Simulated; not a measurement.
Values are calculated unless marked as measured or tabulated.
Species: Yb II. Configuration: [Xe] 4f14 6s1.

Level of theory: scalar-relativistic Kohn-Sham, PBE, spin-polarised, spherical densities, point nucleus; open shells are filled with parallel spins first (spin-orbit coupling, left out, can overturn this in heavy ions) (a radial shooting solver on a logarithmic mesh with Libxc functionals).

Energy parts (Ry):
| part | energy |
|---|---|
| total | -28119.1438 |
| kinetic | 30647.7943 |
| electron-nucleus | -69189.8291 |
| Hartree | 11008.1661 |
| exchange-correlation | -585.2751 |

Orbitals (lengths in bohr, moments of r in powers of bohr; <r^-3> diverges for s and p1/2; r(max) is where P^2 peaks):
\begin{tabular}{lrrrrrr}
orbital & occ. & eigenvalue (Ry) & r(max) & <r> & <1/r> & <r^-3> \\ \hline
1s up & 1 & -4501.980 & 0.01237 & 0.01966 & 80.67 & - \\
1s down & 1 & -4501.979 & 0.01237 & 0.01966 & 80.67 & - \\
2s up & 1 & -763.1477 & 0.07057 & 0.08333 & 18.80 & - \\
2s down & 1 & -763.1472 & 0.07057 & 0.08333 & 18.80 & - \\
2p up & 3 & -672.5812 & 0.05756 & 0.07415 & 17.26 & 15980 \\
2p down & 3 & -672.5808 & 0.05756 & 0.07415 & 17.26 & 15980 \\
3s down & 1 & -172.3906 & 0.1994 & 0.2167 & 6.947 & - \\
3s up & 1 & -172.3903 & 0.1994 & 0.2167 & 6.947 & - \\
3p down & 3 & -145.0950 & 0.1966 & 0.2162 & 6.466 & 3485 \\
3p up & 3 & -145.0946 & 0.1966 & 0.2162 & 6.466 & 3485 \\
3d down & 5 & -111.8887 & 0.1603 & 0.1961 & 6.123 & 458.0 \\
3d up & 5 & -111.8885 & 0.1603 & 0.1961 & 6.123 & 458.0 \\
4s down & 1 & -34.30879 & 0.4551 & 0.4879 & 2.935 & - \\
4s up & 1 & -34.30805 & 0.4551 & 0.4879 & 2.935 & - \\
4p down & 3 & -25.35188 & 0.4763 & 0.5183 & 2.678 & 790.2 \\
4p up & 3 & -25.35130 & 0.4763 & 0.5183 & 2.678 & 790.2 \\
4d down & 5 & -13.56904 & 0.4910 & 0.5601 & 2.366 & 87.38 \\
4d up & 5 & -13.56879 & 0.4910 & 0.5601 & 2.366 & 87.37 \\
5s up & 1 & -4.53744 & 1.071 & 1.209 & 1.096 & - \\
5s down & 1 & -4.53245 & 1.071 & 1.207 & 1.097 & - \\
5p up & 3 & -2.51787 & 1.233 & 1.450 & 0.8992 & 94.37 \\
5p down & 3 & -2.50720 & 1.232 & 1.444 & 0.9024 & 95.08 \\
4f up & 7 & -0.71495 & 0.4834 & 0.7889 & 1.729 & 12.27 \\
4f down & 7 & -0.71257 & 0.4833 & 0.7833 & 1.734 & 12.32 \\
6s up & 1 & -0.70756 & 3.070 & 3.525 & 0.3550 & - \\
6s down & 0 & -0.64089 & 3.033 & 3.462 & 0.3620 & - \\
\end{tabular}

The highest occupied level is 6s up at -9.627 eV. The density falls to 0.001 e/bohr^3 at r = 4.32 bohr. Spin moment in Bohr magnetons: 1. For comparison, the ionisation energy in NIST's Atomic Spectra Database is 12.179 eV (measured). In exact Kohn-Sham theory the highest level is minus the ionisation energy, but local and semilocal functionals leave it too shallow, through self-interaction and a potential that decays too fast; potentials with the right tail come closer.

Run time: the run behind this took 0.33 s of wall time on one thread (processor not recorded).
